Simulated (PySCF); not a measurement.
# Two-component Hartree-Fock for U⁸³⁺ (uranium, charge +83)

Start: [He] 2s2 2p5; 2p1/2 filled at m_j = -1/2, +1/2; 2p3/2 filled at m_j = -1/2, +1/2, +3/2. Calculated with PySCF 2.14 in an uncontracted even-tempered set (16 s from 80 bohr⁻², ratio 2.4; 14 p from 100 bohr⁻², ratio 2.4; 5 d from 350 bohr⁻², ratio 2.6; 4 f from 530 bohr⁻², ratio 2.6): generalised Hartree-Fock with the X2C-1e Hamiltonian and a Gaussian nucleus; one run each with spin-orbit coupling (SO) switched off, then screened by Boettger's factors.

```csv
spinor shell,electrons,"ε, spin-free (eV)","ε, screened SO (eV)",weight of nominal j (screened SO),"rms radius, screened SO (bohr)"
1s1/2,2,-125517.6,-125428.9,1.000,0.0153
2s1/2,2,-30349.3,-30324.4,1.000,0.0607
2p1/2,2,-26778.8,-29709.2,1.000,0.0507
2p3/2,3,-26778.8,-25731.5,1.000,0.0597
```

```json
{"quantity": "E (hartree)", "spin-free": "-17121.76486", "screened SO": "-17225.14739"}
{"quantity": "M_J", "spin-free": "3/2", "screened SO": "3/2"}
{"quantity": "⟨J²⟩", "spin-free": "3.750", "screened SO": "3.750"}
{"quantity": "⟨L²⟩", "spin-free": "2.000", "screened SO": "2.072"}
{"quantity": "⟨S²⟩", "spin-free": "0.750", "screened SO": "0.822"}
```

Each row is a mean over spinors that exchange with the open shell spreads.

Breit and QED terms are absent; they matter most for the inner s and p1/2 levels.

Densities and radii are taken from the X2C orbitals without a picture-change correction, which distorts them close to the nucleus.

Without spin-orbit coupling the j labels of p, d and f shells carry no meaning; the spin-free column gives the mean over the occupied spinors of each nl shell.

Run times: of two timed runs behind this, the shorter took 4.5 s of wall time and the longer 4.6 s, on one thread of Arm Neoverse N1. The hosts were shared, so the times are rough. Work shared with other runs, such as the integrals, isn't counted.
